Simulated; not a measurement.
Kr3+, 33 electrons, occupied as [Ar] 3d10 4s2 4p3.

Method: Dirac Kohn-Sham, PBE, spin-unpolarised, spherical densities, finite nucleus; open shells fill j = l - 1/2 first; Fermi nuclear charge, rms radius 4.1884 fm; computed with a radial shooting solver on a logarithmic mesh with Libxc functionals.

Energy parts (eV):
| part | energy |
|---|---|
| total | -75856.500 |
| kinetic | 77903.648 |
| electron-nucleus | -181989.938 |
| Hartree | 30824.860 |
| exchange-correlation | -2595.070 |

Orbitals (lengths in bohr, moments of r in powers of bohr; r(max) is where P^2 peaks; r(90%) holds 90 % of the orbital's charge):
| orbital | occ. | eigenvalue (eV) | r(90%) | r(max) | <r> |
|---|---|---|---|---|---|
| 1s1/2 | 2 | -14194.37 | 0.0742 | 0.02708 | 0.04149 |
| 2s1/2 | 2 | -1904.178 | 0.284 | 0.1543 | 0.1832 |
| 2p1/2 | 2 | -1724.770 | 0.257 | 0.1211 | 0.1573 |
| 2p3/2 | 4 | -1670.928 | 0.263 | 0.1244 | 0.1613 |
| 3s1/2 | 2 | -304.0836 | 0.788 | 0.4670 | 0.5298 |
| 3p1/2 | 2 | -240.7015 | 0.813 | 0.4573 | 0.5329 |
| 3p3/2 | 4 | -232.7716 | 0.828 | 0.4661 | 0.5433 |
| 3d3/2 | 4 | -122.2966 | 0.902 | 0.4094 | 0.5513 |
| 3d5/2 | 6 | -120.9877 | 0.908 | 0.4121 | 0.5551 |
| 4s1/2 | 2 | -58.9831 | 2.14 | 1.301 | 1.466 |
| 4p1/2 | 2 | -43.8266 | 2.43 | 1.435 | 1.647 |
| 4p3/2 | 1 | -42.9357 | 2.47 | 1.459 | 1.673 |
| 4d3/2 | 0 | -22.2073 | 3.54 | 1.958 | 2.333 |
| 4d5/2 | 0 | -22.1236 | 3.55 | 1.968 | 2.342 |
| 5s1/2 | 0 | -20.2667 | 4.76 | 3.169 | 3.360 |

The highest occupied level is 4p3/2 at -42.936 eV. Summed over all electrons, <r^2> = 20.96 bohr^2, which gives a Langevin (diamagnetic) susceptibility term of -16.6 x 10^-6 cm^3/mol.

Run time: the run behind this took 0.15 s of wall time on one thread (processor not recorded).
